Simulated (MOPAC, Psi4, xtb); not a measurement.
Two rigid molecules brought together: C3H9Al ··· F2 (SMILES [CH3][Al]([CH3])[CH3] and FF). Monomers: optimised at B3LYP-D3(BJ) (def2-SVP and def2-TZVP), held rigid. Orientation: lowest of the rigid-body minima from ten starts at GFN2-xTB (searched outside a hard wall at short contacts). The monomers approach along the line of their centres of mass (distance R); nothing else relaxes. The shortest distances reach bonding range, where SAPT0 and rigid monomers are unreliable.

Levels of theory: GFN1-xTB (xtb); AM1, restricted, heats of formation (MOPAC); PM3, restricted, heats of formation (MOPAC); SAPT0/jun-cc-pVDZ, frozen core (Psi4).

Interaction energies in kJ/mol; the last columns give the difference from SAPT0:

```csv
R / Å,GFN1-xTB,AM1,PM3,SAPT0/jun-cc-pVDZ,GFN1-xTB − SAPT0/jun-cc-pVDZ,AM1 − SAPT0/jun-cc-pVDZ,PM3 − SAPT0/jun-cc-pVDZ
2.13,-30.13,-26.48,24.42,163.50,-193.62,-189.98,-139.08
2.27,-57.55,-36.22,-2.89,89.43,-146.99,-125.66,-92.32
2.54,-70.11,23.70,8.47,27.37,-97.47,-3.67,-18.89
2.70,-67.25,18.44,-1.37,12.69,-79.95,5.75,-14.07
2.94,-57.89,-3.93,-28.48,2.59,-60.48,-6.52,-31.07
3.09,-51.22,-2.14,-24.48,-0.18,-51.04,-1.96,-24.30
3.43,-37.55,6.73,31.23,-2.24,-35.31,8.97,33.47
3.68,-29.59,7.51,45.26,-2.24,-27.35,9.75,47.50
4.19,-18.08,4.38,25.64,-1.45,-16.63,5.83,27.09
4.93,-8.41,1.19,8.19,-0.61,-7.80,1.80,8.79
5.88,-2.73,0.20,1.80,-0.20,-2.52,0.40,2.01
7.20,-0.53,0.03,0.24,-0.06,-0.47,0.08,0.29
```

GFN1-xTB is furthest from SAPT0/jun-cc-pVDZ at 2.13 (-193.62 kJ/mol, below); its mean absolute difference over the points is 59.97 kJ/mol.

AM1 is furthest from SAPT0/jun-cc-pVDZ at 2.13 (-189.98 kJ/mol, below); its mean absolute difference over the points is 30.03 kJ/mol.

PM3 is furthest from SAPT0/jun-cc-pVDZ at 2.13 (-139.08 kJ/mol, below); its mean absolute difference over the points is 36.57 kJ/mol.
